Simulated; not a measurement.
Reactions of `[CH3][Ga]([SH])[SH]`.

Calculated with an electronic-structure code (gas phase, PBE0-D4/def2-TZVP geometries, no zero-point term in ΔE). CCSD(T)/CBS is the MP2 limit (def2-TZVPP, def2-QZVPP) plus CCSD(T) − MP2 in def2-TZVPP, frozen cores. This one scheme is used for every species, atoms too. For atomizations the MP2-based limit and the directly extrapolated one differ by several kJ/mol either way, and by 10 to 25 for some Ge, Se and Sn compounds, so smaller differences from it don't rank the levels. Open shells (•) are unrestricted, without spin–orbit coupling. Spin–orbit coupling would lower the free atoms: a little for C, S; clearly for Ga. Bonds to Br, Ga are less sure, by a few kJ/mol each and by 10 to 20 or more in all where they break to atoms, as the def2 sets lack core-valence functions. Scalar relativity is left out up to krypton. One conformer a species, not always the lowest.

Question: Order these by ΔE at CCSD(T)/CBS, lowest first. (An estimate is asked.)
A. `[CH3][Ga]([SH])[SH]` + H–F → `[CH3][Ga]([F])[SH]` + H₂S
B. `[CH3][Ga]([SH])[SH]` + `CF` → `[CH3][Ga]([SH])[CH2]F` + H₂S
C. `[CH3][Ga]([SH])[SH]` + HBr → `[CH3][Ga]([SH])[Br]` + H₂S
D. `[CH3][Ga]([SH])[SH]` + H₂S → `[SH][Ga]([SH])[SH]` + CH₄
E. `[CH3][Ga]([SH])[SH]` → C• + Ga• + 5 H• + 2 S•

Answer: D (-22.4 kcal/mol), C (-10.2 kcal/mol), A (+1.6 kcal/mol), B (+29.5 kcal/mol), E (+692.2 kcal/mol).

Largest T1 diagnostic: 0.013, for Ga•.

Wall-clock times of runs on species here (2 to 11 atoms): PBE0-D4/def2-TZVPP single point (10 runs), 0.15 to 3.7 s each on 2 to 4 threads; MP2/def2-QZVPP single point (5 runs), 11 to 28 s each on 4 threads. They ran on various AMD EPYC, Arm Neoverse and Intel Xeon processors (where recorded). Some hosts were shared with other jobs. The program was a development build.
